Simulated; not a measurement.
Problem. These are the eigenvalues of the occupied orbitals of an atom or ion with whole-number occupations (hartree). All-electron calculation, scalar-relativistic Kohn-Sham, r2SCAN, spin-unpolarised, spherical densities, finite nucleus; meta-GGA in the generalised Kohn-Sham scheme; Fermi nuclear charge, rms radius of each element as measured or else 0.836 A^(1/3) + 0.57 fm. Program: a radial shooting solver on a logarithmic mesh with Libxc functionals.

orbital  eigenvalue
1s        -4615.096
2s        -876.3971
2p        -720.3268
3s        -225.3743
3p        -182.2352
3d        -146.4530
4s        -60.03820
4p        -45.91570
4d        -32.23859
4f        -18.00315
5s        -14.80010
5p        -10.37111
5d         -5.80445
6s         -3.42939
6p         -2.30765
5f         -1.62957

Which element is it, and in what charge state? The configuration may be excited.

Solution. Z = 95, americium, charge +4: Am4+ in [Rn] 5f5. The list shows which subshells hold electrons but not how many an open one holds; the 1s level, -4615.1 hartree, gives Z - s = 96.1 by -(Z - s)^2/2, which with screening and relativity narrows Z to a few neighbours, and the depths of the outer levels then fix element, charge and occupations together.

The run behind this took 0.15 s of wall time on one thread (processor not recorded).
